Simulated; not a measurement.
Correlation energies from several functionals, in hartree. Species: Am+ [Rn] 5f7 7s1; Al2+ [Ne] 3s1. Method: non-relativistic Kohn-Sham, r2SCAN, spin-polarised, spherical densities, point nucleus; meta-GGA in the generalised Kohn-Sham scheme; computed with a radial shooting solver on a logarithmic mesh with Libxc functionals. Every spin shell is full or empty, so the densities are truly spherical. Functionals are evaluated on that one density, not self-consistently.

\begin{tabular}{lrr}
functional & Am+ & Al2+ \\ \hline
PW92 & -9.9789 & -0.87724 \\
VWN5 & -10.019 & -0.88175 \\
PZ & -9.9823 & -0.87410 \\
Wigner & -4.9836 & -0.54240 \\
PBE & -5.9513 & -0.39296 \\
PBEsol & -6.6392 & -0.46469 \\
LYP & -5.1300 & -0.44285 \\
PW91 & -6.3744 & -0.43491 \\
TPSS & -5.9470 & -0.39437 \\
revTPSS & -5.9920 & -0.40426 \\
SCAN & -6.0090 & -0.38956 \\
r2SCAN & -6.0201 & -0.39285 \\
B95 & -7.4316 & -0.46272 \\
Tao-Mo & -5.8356 & -0.35511 \\
\end{tabular}

Time and hardware: of two timed runs behind this, the shorter needed 0.13 s of wall time and the longer 0.36 s, on one thread (processor not recorded).
